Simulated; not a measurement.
Program: an electronic-structure code.

The input (input.yaml):

```yaml
crystal:
  lattice:
    - [7.398, 0.0, 0.0]
    - [-3.699, 6.406856, 0.0]
    - [0.0, 0.0, 12.0]
  atoms:
    - { symbol: C, position: [-0.00376213, -0.00445756, 0.0815995] }
    - { symbol: C, position: [0.22066636, 0.10770729, 0.08150363] }
    - { symbol: C, position: [-0.01166895, 0.32496127, 0.10825478] }
    - { symbol: C, position: [0.22855486, 0.44486488, 0.10822893] }
    - { symbol: C, position: [-0.00376782, 0.66205051, 0.08147475] }
    - { symbol: C, position: [0.22068512, 0.77422713, 0.08165888] }
    - { symbol: C, position: [0.33230713, -0.00321874, 0.07778221] }
    - { symbol: C, position: [0.5521135, 0.1066907, 0.07683337] }
    - { symbol: C, position: [0.33368571, 0.32728772, 0.08339698] }
    - { symbol: C, position: [0.55270285, 0.44006021, 0.07542096] }
    - { symbol: C, position: [0.33373226, 0.6676652, 0.08362781] }
    - { symbol: C, position: [0.55274198, 0.77396928, 0.07567136] }
    - { symbol: C, position: [0.66420646, -0.00417652, 0.07570232] }
    - { symbol: C, position: [0.88322178, 0.10212866, 0.08364091] }
    - { symbol: C, position: [0.66417767, 0.32969746, 0.07541404] }
    - { symbol: C, position: [0.88318769, 0.44248121, 0.08335222] }
    - { symbol: C, position: [0.66479938, 0.66307119, 0.07677085] }
    - { symbol: C, position: [0.88461747, 0.77298966, 0.07768849] }
    - { symbol: C, position: [0.10845377, 0.38499416, 0.2169774], spin: 0.13 }
magnetization:
  spin_polarized: true
basis:
  ecutwfc: 420.0
kpoints:
  mp_grid: { grid: [2, 2, 1] }
hamiltonian:
  xc: pbesol
scf:
  occupations: { method: gaussian, width: 0.05 }
  lower_state_search: "off"
  max_iter: 81
neb:
  images: 3
  f_tol: 0.05
  max_iterations: 8
  order_check: false
  final_atoms:
    - { symbol: C, position: [-0.00376213, -0.00445756, 0.0815995] }
    - { symbol: C, position: [0.22066636, 0.10770729, 0.08150363] }
    - { symbol: C, position: [-0.01166895, 0.32496127, 0.10825478] }
    - { symbol: C, position: [0.22855486, 0.44486488, 0.10822893] }
    - { symbol: C, position: [-0.00376782, 0.66205051, 0.08147475] }
    - { symbol: C, position: [0.22068512, 0.77422713, 0.08165888] }
    - { symbol: C, position: [0.33230713, -0.00321874, 0.07778221] }
    - { symbol: C, position: [0.5521135, 0.1066907, 0.07683337] }
    - { symbol: C, position: [0.33368571, 0.32728772, 0.08339698] }
    - { symbol: C, position: [0.55270285, 0.44006021, 0.07542096] }
    - { symbol: C, position: [0.33373226, 0.6676652, 0.08362781] }
    - { symbol: C, position: [0.55274198, 0.77396928, 0.07567136] }
    - { symbol: C, position: [0.66420646, -0.00417652, 0.07570232] }
    - { symbol: C, position: [0.88322178, 0.10212866, 0.08364091] }
    - { symbol: C, position: [0.66417767, 0.32969746, 0.07541404] }
    - { symbol: C, position: [0.88318769, 0.44248121, 0.08335222] }
    - { symbol: C, position: [0.66479938, 0.66307119, 0.07677085] }
    - { symbol: C, position: [0.88461747, 0.77298966, 0.07768849] }
    - { symbol: C, position: [0.10845377, 0.38499416, 0.2169774] }
```

Launched with:

```bash
$ dft run input.yaml --threads 2 --pin off --max-ram 5120MiB --backend cpu --events-out ev --progress --plain --runs-dir out
```

Task: What does the program answer?

Result: The input was rejected before any iteration.

```
Error: invalid value for `neb.final_atoms`: is identical to crystal.atoms — the two endpoints must differ for a path to exist
```

Timing: the PBEsol path search behind this (19 atoms in its input) lasted 0.03 s of wall time on 2 threads of Intel Xeon Platinum 8259CL (Skylake/Cascade Lake). The host was shared, so the time is rough. The program was a development build.
